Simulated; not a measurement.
Values are calculated unless marked as measured or tabulated.
Ag2+, 45 electrons, occupied as [Kr] 4d(up 4.75, down 4.25) (fractional occupations, a model configuration).

Code: a radial shooting solver on a logarithmic mesh with Libxc functionals. Model: scalar-relativistic Kohn-Sham, BLYP, spin-polarised, spherical densities, point nucleus.

Energy parts (eV):
total: -144642.676
kinetic: 150278.080
electron-nucleus: -348607.584
Hartree: 57741.249
exchange-correlation: -4054.422

Orbitals (lengths in bohr, moments of r in powers of bohr; <r^-3> diverges for s and p1/2):
| orbital | occ. | eigenvalue (eV) | <r^-3> |
|---|---|---|---|
| 1s down | 1 | -25357.53 | - |
| 1s up | 1 | -25357.53 | - |
| 2s up | 1 | -3753.026 | - |
| 2s down | 1 | -3752.930 | - |
| 2p up | 3 | -3369.010 | 3780 |
| 2p down | 3 | -3368.937 | 3780 |
| 3s up | 1 | -706.3365 | - |
| 3s down | 1 | -706.2882 | - |
| 3p up | 3 | -580.2487 | 675.3 |
| 3p down | 3 | -580.1938 | 675.2 |
| 3d up | 5 | -381.3335 | 92.26 |
| 3d down | 5 | -381.2482 | 92.25 |
| 4s up | 1 | -117.6893 | - |
| 4s down | 1 | -117.3140 | - |
| 4p up | 3 | -81.0472 | 112.8 |
| 4p down | 3 | -80.6626 | 112.9 |
| 4d up | 4.75 | -28.9732 | 9.328 |
| 4d down | 4.25 | -28.6151 | 9.302 |

The highest occupied level is 4d down at -28.615 eV. The density falls to 0.001 e/bohr^3 at r = 3.32 bohr. Spin moment in Bohr magnetons: 0.5.

Time and hardware: the run behind this took 0.19 s of wall time on one thread (processor not recorded).
